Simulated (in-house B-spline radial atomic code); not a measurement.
A run on I⁺ (an excited or competing configuration) that did not converge. Method: scalar-relativistic (X2C) B97-1, spin-polarised, spherical fractional occupations, exact exchange averaged over the configuration, Fermi nucleus of rms radius 4.75 fm; computed with an all-electron radial atomic-structure program (B-spline basis).

Command:
```bash
python run_scf.py task.json out
```
Settings (nuclear radius in fm, mass in u):
```
Z                53
configuration    [Ar] 3d10 4s2 4p5 4d10 5s2 5p4 6d1
hamiltonian      x2c
method           b97_1
spin_polarised   True
nucleus          fermi
rms_radius       4.75
atomic_mass      126.90447
speed_of_light   137.035999084
exact_exchange   averaged over the configuration
```

First and last ten iterations of the last attempt (damped for 15 steps, keeping 80 % of the old Fock matrix, then DIIS):
```
 iter        energy (Eh)    residual
    1       -7104.072067    4.68e-01
    2       -7106.836613    2.90e-01
    3       -7108.435406    1.93e-01
    4       -7109.178434    1.26e-01
    5       -7109.513488    8.08e-02
    6       -7109.661595    5.14e-02
    7       -7109.726663    3.33e-02
    8       -7109.755333    2.44e-02
    9       -7109.768036    1.82e-02
   10       -7109.773788    1.37e-02
  111       -7109.779149    3.90e-05
  112       -7109.779149    2.79e-05
  113       -7109.779148    1.77e-04
  114       -7109.779149    2.45e-05
  115       -7109.779150    7.44e-05
  116       -7109.779149    2.70e-05
  117       -7109.779150    5.79e-05
  118       -7109.779150    7.96e-05
  119       -7109.779149    2.53e-05
  120       -7109.779149    2.85e-05
 not converged after 120 iterations
```

The smallest residual met was 2.4e-05; the threshold is about 5e-07. Over the last five steps the energy moves by less than 1e-06 hartree, but the orbitals didn't meet the threshold. Time taken, with all properties: 7.3 s on 1 thread of Arm Neoverse V1 (shared host).
